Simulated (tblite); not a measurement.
Input of a run (GFN2-xTB geometry optimisation, gas phase (tblite 0.8.0)), started from a force field or distance geometry:
```
{"job": {"kind": "relax", "xc": "GFN2-xTB", "basis": "xTB"}, "charge": 0, "multiplicity": 1}
C      3.260900     0.645700     0.252300
C      2.355400    -0.436700    -0.301600
Si     0.682800    -0.404500     0.453200
N     -0.311900    -1.747600    -0.243200
C     -1.473200    -1.058100    -0.765300
C     -1.643200     0.205000     0.012900
C     -2.823500     1.035100    -0.359900
F     -3.983300     0.316200    -0.170300
N     -0.364300     0.932900    -0.140500
H      4.178900     0.601800    -0.350500
H      2.762900     1.639400     0.179800
H      3.484600     0.424700     1.322900
H      2.331500    -0.479800    -1.378300
H      2.851200    -1.402400     0.033100
H      0.648600    -0.399500     1.916800
H     -0.562800    -2.413000     0.544200
H     -1.338300    -0.788500    -1.822400
H     -2.344500    -1.735100    -0.614500
H     -1.687700    -0.050100     1.099300
H     -2.879600     1.859000     0.418400
H     -2.812900     1.500400    -1.337600
H     -0.342100     1.774500     0.448700
```

Output (eV, eV/Å):
```
step      E/eV     max force
  0    -806.73627    2.240
  1    -807.03776    0.833
  2    -807.12309    0.668
  3    -807.19197    0.830
  4    -807.25038    0.546
  5    -807.28652    0.339
  6    -807.31845    0.410
  7    -807.34696    0.448
  8    -807.36735    0.285
  9    -807.38202    0.274
 10    -807.39570    0.278
 11    -807.40934    0.344
 12    -807.42145    0.260
 13    -807.43117    0.204
 14    -807.44046    0.192
 15    -807.45167    0.319
 16    -807.46322    0.296
 17    -807.47127    0.197
 18    -807.47723    0.189
 19    -807.48382    0.207
 20    -807.49190    0.280
 21    -807.50196    0.270
 22    -807.51345    0.247
 23    -807.52432    0.254
 24    -807.53403    0.312
 25    -807.54302    0.305
 26    -807.55264    0.236
 27    -807.56014    0.198
 28    -807.56808    0.222
 29    -807.57475    0.269
 30    -807.58219    0.274
 31    -807.58894    0.217
 32    -807.59477    0.200
 33    -807.59966    0.190
 34    -807.60443    0.193
 35    -807.60835    0.204
 36    -807.61229    0.170
 37    -807.61502    0.152
 38    -807.61729    0.120
 39    -807.61904    0.121
 40    -807.62103    0.133
 41    -807.62256    0.108
 42    -807.62429    0.075
 43    -807.62574    0.086
 44    -807.62732    0.097
 45    -807.62884    0.087
 46    -807.63051    0.086
 47    -807.63236    0.116
 48    -807.63449    0.121
 49    -807.63615    0.200
 50    -807.63775    0.150
 51    -807.63955    0.101
 52    -807.64161    0.110
 53    -807.64316    0.133
 54    -807.64597    0.152
 55    -807.64858    0.106
 56    -807.65051    0.126
 57    -807.65151    0.164
 58    -807.65286    0.090
 59    -807.65428    0.086
 60    -807.65669    0.074
 61    -807.65747    0.078
 62    -807.65856    0.063
 63    -807.65925    0.049
 64    -807.66004    0.060
 65    -807.66073    0.058
 66    -807.66146    0.115
 67    -807.66207    0.075
 68    -807.66283    0.076
 69    -807.66393    0.096
 70    -807.66476    0.058
 71    -807.66541    0.039
 72    -807.66573    0.039
 73    -807.66593    0.044
 74    -807.66616    0.040
 75    -807.66640    0.030
 76    -807.66657    0.022
 77    -807.66666    0.022
 78    -807.66674    0.020
 79    -807.66686    0.029
 80    -807.66702    0.038
 81    -807.66724    0.038
 82    -807.66747    0.030
 83    -807.66766    0.028
 84    -807.66781    0.026
 85    -807.66796    0.026
 86    -807.66811    0.026
 87    -807.66826    0.024
 88    -807.66839    0.022
 89    -807.66850    0.022
 90    -807.66859    0.018
 91    -807.66868    0.017
 92    -807.66877    0.022
 93    -807.66886    0.025
 94    -807.66893    0.022
 95    -807.66900    0.023
 96    -807.66907    0.020
 97    -807.66914    0.018
 98    -807.66919    0.016
 99    -807.66924    0.014
100    -807.66928    0.015
101    -807.66932    0.013
102    -807.66936    0.013
103    -807.66938    0.010
```

Task: Summarise the run.

Result: The energy falls by 21.5 kcal/mol over 103 L-BFGS steps, the largest force on an atom goes from 2.24 to 0.010 eV/Å, and the atoms move by 0.464 Å rms after alignment. The bond that changes most is Si3–N4 (SiH silicon to silicon-bound nitrogen), which shortens by 0.092 Å. Bonds longer at the end by more than 0.005 Å: 7 of 22; shorter: 12. Among the angles that change most is Si3–N4–H16, from 108.0° to 125.3°. Among the dihedrals that turn most is H16–N4–C5–H17, from -152° to -52°. The energy never rose by more than 1e-5 eV on the way. The first step brought 32 % of the lowering.

Task: What are the final bond lengths?

Result: C1–C2 1.523 Å, C2–Si3 1.895 Å, Si3–N4 1.719 Å, N4–C5 1.444 Å, C5–C6 1.532 Å, C6–C7 1.526 Å, C7–F8 1.373 Å, C6–N9 1.444 Å, Si3–N9 1.727 Å, C1–H10 1.089 Å, C1–H11 1.087 Å, C1–H12 1.087 Å, C2–H13 1.090 Å, C2–H14 1.090 Å, Si3–H15 1.475 Å, N4–H16 1.004 Å, C5–H17 1.098 Å, C5–H18 1.094 Å, C6–H19 1.101 Å, C7–H20 1.095 Å, C7–H21 1.094 Å, N9–H22 1.007 Å. Numbering counts from 1 in the input's order; the species is `CC[Si@@H]1NC[C@H](CF)N1`.

Time: 2.4 s wall. Hardware: Intel Xeon at 2.50 GHz, one thread, on a shared host.

Its GFN2-xTB frequencies are all real (lowest 35 cm⁻¹). The numbers are those of one conformer. 3 starts were optimised and ended at 0.00, 0.00 and 1.59 kcal/mol (GFN2-xTB); the lowest of these is shown.

All values are computed, not measured.
